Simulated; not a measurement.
Neutral meitnerium inside a hard spherical wall (all orbitals vanish at R), configuration held at [Rn] 5f14 6d7 7s2 and not refilled when levels cross. Calculated with a radial shooting solver on a logarithmic mesh with Libxc functionals: scalar-relativistic Kohn-Sham, PBE, spin-unpolarised, spherical densities, finite nucleus; Fermi nuclear charge, rms radius 6.02 fm (estimated from 0.836 A^(1/3) + 0.57 fm). Eigenvalues in eV, with the zero of energy where the potential of the charges vanishes at infinity; a dash marks a level that is unbound or too diffuse for the functional's potential to be trusted. A positive occupied level is held by the wall or, in an anion where self-interaction has pushed it up, behind a barrier. The pressure on the wall is -dE/dV.

R (bohr),E (hartree),kinetic (hartree),e(6p),e(5f),e(7s),e(6d),"e(7p, empty)","e(7d, empty)",pressure (GPa)
free,-43589.3279,56377.841,-50.614,-50.011,-8.090,-5.895,-,-,0
20,-43589.3279,56377.841,-50.614,-50.011,-8.090,-5.895,-1.035,-,< 0.0001
15,-43589.3279,56377.841,-50.614,-50.011,-8.090,-5.895,-1.029,1.444,< 0.0001
12,-43589.3279,56377.841,-50.613,-50.010,-8.089,-5.895,-0.995,2.092,0.000111
10,-43589.3279,56377.842,-50.606,-50.003,-8.083,-5.888,-0.896,2.976,0.00282
8,-43589.3265,56377.858,-50.526,-49.921,-8.020,-5.817,-0.512,4.937,0.0777
7,-43589.3217,56377.902,-50.340,-49.728,-7.866,-5.651,0.033,6.915,0.425
6,-43589.3017,56378.060,-49.792,-49.157,-7.391,-5.166,1.263,10.453,2.46
3,-43586.5742,56390.933,-32.521,-29.604,17.866,13.218,43.549,80.706,1300
2.5,-43582.0914,56410.105,-18.720,-13.800,47.964,31.159,87.634,139.63,5600
1.5,-43500.6615,56716.392,127.73,107.79,397.15,226.26,519.10,638.04,284000

Time and hardware: 11 timed runs behind this needed 0.22 to 0.27 s of wall time each (median 0.25 s), on one thread (processor not recorded).
